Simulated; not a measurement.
Reaction (formal exchange of groups at the Si–B bond): `CB[SiH2]O` + `C[SiH2]C` → `C[SiH2]C[SiH2]O` + `BC`

Gas-phase electronic energies from the program, PBE0-D4/def2-TZVP geometries. CCSD(T)/CBS is the MP2 limit (def2-TZVPP, def2-QZVPP) plus CCSD(T) − MP2 in def2-TZVPP, frozen cores. This one scheme is used for every species. DFT in def2-TZVPP. One conformer a species, not always the lowest.

| level | ΔE (eV) |
| --- | --- |
| PBE-D4 | -0.22 |
| ωB97M-V | -0.38 |
| r2SCAN | -0.28 |
| MP2/def2-TZVPP | -0.43 |

What does CCSD(T)/CBS give? (Best estimate.)

Computed: -0.36 eV. The listed levels differ from it by 0.14, -0.02, 0.08, -0.07 eV.

Largest T1 diagnostic among the species: 0.011.

From PBE to PBE0 (25 % exact exchange), in def2-TZVPP and without D4, ΔE moves by −0.06 eV. The D4 term adds −0.06 eV with B3LYP and −0.03 eV with PBE0; it sums over pairs of atoms, weighted by their polarisabilities, and B3LYP, whose exchange is more repulsive, gets the larger term.

B3LYP here is the variant with VWN-RPA as its local correlation; programs differ in this.

CCSD(T)/CBS has its own doubt, a few kJ/mol and more with outer-core shells, so smaller differences from it don't rank the levels.

Wall times of runs on species here: PBE0-D4/def2-TZVP vibrational analysis (3 runs), 38 s to 2.7 min each. They ran on 2 threads of Arm Neoverse V2 (where recorded). Some shared hosts; development build.
